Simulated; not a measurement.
The numbers below are computed, except where a source is named.
Ag32+, configuration [Ne] 3s2 3p3 (the NIST ground configuration). Level of theory: scalar-relativistic Kohn-Sham, r2SCAN, spin-polarised, spherical densities, finite nucleus; open shells are filled with parallel spins first (spin-orbit coupling, left out, can overturn this in heavy ions); meta-GGA in the generalised Kohn-Sham scheme; Fermi nuclear charge, rms radius 4.5454 fm (a radial shooting solver on a logarithmic mesh with Libxc functionals).

Normalised radial functions P(r) = r R(r), r in bohr:

r	2s down	2p down	3s down
0.002562	0.5614	0.0222	0.2749
0.003205	0.6707	0.0330	0.3283
0.003977	0.7899	0.0485	0.3865
0.004936	0.9209	0.0710	0.4502
0.006176	1.0652	0.1053	0.5202
0.007665	1.2049	0.1532	0.5875
0.009513	1.3335	0.2215	0.6486
0.0119	1.4362	0.3217	0.6958
0.01477	1.4806	0.4560	0.7128
0.01833	1.4400	0.6372	0.6855
0.02293	1.2702	0.8843	0.5912
0.02846	0.9485	1.1849	0.4189
0.03533	0.4495	1.5431	0.1571
0.0442	-0.2492	1.9556	-0.2011
0.05485	-1.0452	2.3510	-0.5923
0.06808	-1.8524	2.6787	-0.9519
0.08517	-2.5351	2.8604	-1.1705
0.1057	-2.8753	2.8049	-1.1021
0.1312	-2.7963	2.4887	-0.6722
0.1641	-2.2951	1.9299	0.1241
0.2037	-1.5805	1.2934	1.0342
0.2528	-0.8829	0.7188	1.7639
0.3163	-0.3717	0.3072	2.0126
0.3925	-0.1196	0.1022	1.6982
0.4872	-0.0265	0.0239	1.0754
0.6095	-0.0034	0.0034	0.4774
0.7564	-0.0003	0.0003	0.1487
0.9388	0.0000	0.0000	0.0295

2s down: eigenvalue -5414.8 eV, 1 radial node at r = 0.0410 bohr, <r> = 0.133 bohr, 90 % of the charge inside 0.205 bohr. 2p down: eigenvalue -5039.5 eV, 0 radial nodes, <r> = 0.116 bohr, 90 % of the charge inside 0.188 bohr. 3s down: eigenvalue -2047.1 eV, 2 radial nodes at r = 0.0392, 0.159 bohr, <r> = 0.329 bohr, 90 % of the charge inside 0.476 bohr.

Cost: the calculation behind this took 0.12 s of wall time on one thread (processor not recorded).
